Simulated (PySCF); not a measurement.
H₄F₄Ga₂N₂, singlet, geometry from GFN2-xTB (such geometries of metal compounds can be far from the true shape); WB97X/STO-3G run with PySCF.

A correct input:

PySCF was given this input:
```python
from pyscf import gto, scf, dft

mol = gto.Mole()
mol.atom = '''
Ga
Ga 1 2.758060
N  2 1.991636 1 46.178778
H  3 1.021708 2 115.395897 1 117.103792
H  3 1.021708 4 107.058565 2 -129.961310
F  1 1.731882 3 110.224151 4 130.321576
F  1 1.731882 6 120.097720 3 129.743975
N  1 1.991636 6 110.224151 7 129.743976
H  8 1.021708 1 115.395896 6 -130.321576
H  8 1.021708 9 107.058565 1 -129.961310
F  2 1.731882 3 110.224151 4 -130.321576
F  2 1.731882 11 120.097720 8 129.743975
'''
mol.basis = 'sto-3g'
mol.verbose = 3
mol.build()

mf = dft.RKS(mol)
mf.xc = 'wb97x'
mf.kernel()
```

It converges to -4308.66617 Eh.

Edit:
```diff
 mf.xc = 'wb97x'
+mf.max_cycle = 4
 mf.kernel()
```

### Question
What does the program do after this edit?

### Answer
max_cycle is too small for the SCF. The run doesn't converge: `SCF not converged.`.

Edit:
```diff
 mol.basis = 'sto-3g'
+mol.max_memory = 4
 mol.build()
```

### Question
What happens when this is run?

### Answer
max_memory was typed in GB, but PySCF reads MB. The program accepts it and gives the same energy as the correct input, -4308.66617 Eh, so here the slip does no harm.

Edit:
```diff
 mf.xc = 'wb97x'
+mf.disp = 'd3-bj'
 mf.kernel()
```

### Question
What happens when this is run?

### Answer
The dispersion key is misspelt. The run stops with an error: `ValueError: Unknown dispersion version d3-bj.`.

Edit:
```diff
 mol.basis = 'sto-3g'
+mol.spin = 1
 mol.build()
```

### Question
What does the program do after this edit?

### Answer
spin was given the multiplicity 2S+1, but PySCF reads 2S. The run stops with an error: `RuntimeError: Electron number 116 and spin 1 are not consistent`.
